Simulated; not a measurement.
All-electron atom: Th V in [Hg] 6p5 6d1 (not the ground configuration).

Method: scalar-relativistic Kohn-Sham, LDA (Slater exchange, Perdew-Wang correlation), spin-polarised, spherical densities, finite nucleus; open shells are filled with parallel spins first (spin-orbit coupling, left out, can overturn this in heavy ions); Fermi nuclear charge, rms radius 5.7848 fm; computed with a radial shooting solver on a logarithmic mesh with Libxc functionals.

Energy parts (hartree):
total: -26416.8914
kinetic: 30748.6591
electron-nucleus: -66483.0596
Hartree: 9756.4253
exchange-correlation: -438.9161

Orbitals (lengths in bohr, moments of r in powers of bohr; r(90%) holds 90 % of the orbital's charge):
orbital,occ.,eigenvalue (hartree),r(90%),<1/r>
1s up,1,-4037.461,0.0261,117.8
1s down,1,-4037.460,0.0261,117.8
2s up,1,-749.9311,0.0925,27.76
2s down,1,-749.9293,0.0925,27.76
2p up,3,-628.5436,0.0897,23.48
2p down,3,-628.5416,0.0897,23.48
3s up,1,-188.9637,0.224,10.25
3s down,1,-188.9622,0.224,10.25
3p up,3,-155.0528,0.234,9.041
3p down,3,-155.0511,0.234,9.041
3d up,5,-124.4678,0.220,8.412
3d down,5,-124.4660,0.220,8.412
4s up,1,-48.47630,0.475,4.468
4s down,1,-48.47381,0.475,4.468
4p up,3,-37.37903,0.515,3.952
4p down,3,-37.37642,0.515,3.952
4d up,5,-25.82994,0.549,3.569
4d down,5,-25.82705,0.549,3.570
4f up,7,-13.45621,0.576,3.221
4f down,7,-13.45321,0.576,3.222
5s up,1,-11.72917,0.984,1.999
5s down,1,-11.72245,0.984,1.999
5p up,3,-8.33061,1.12,1.729
5p down,3,-8.32343,1.12,1.729
5d up,5,-4.66561,1.35,1.424
5d down,5,-4.65544,1.35,1.426
6s up,1,-2.98085,2.13,0.8719
6s down,1,-2.94571,2.12,0.8764
6p up,3,-2.11222,2.55,0.7202
6p down,2,-2.06897,2.54,0.7231
5f up,0,-1.42406,2.25,0.9054
5f down,0,-1.39630,2.22,0.9150
6d up,1,-1.22830,3.43,0.5318
6d down,0,-1.18432,3.47,0.5282
7s up,0,-1.12508,4.29,0.4189
7s down,0,-1.09331,4.34,0.4126

The highest occupied level is 6d up at -33.424 eV. The configuration is held as typed, so some empty levels lie below it. The spin density at the nucleus is -17.66 e/bohr^3 (1s -1.24, 2s -0.05, 3s 0.23, 4s 0.16, 5s -0.39, 6s -16.37). The density falls to 0.001 e/bohr^3 at r = 3.71 bohr.

Timing: the calculation behind this took 0.45 s of wall time on one thread of Arm Neoverse N1. The host was shared with other jobs, which can slow a run.
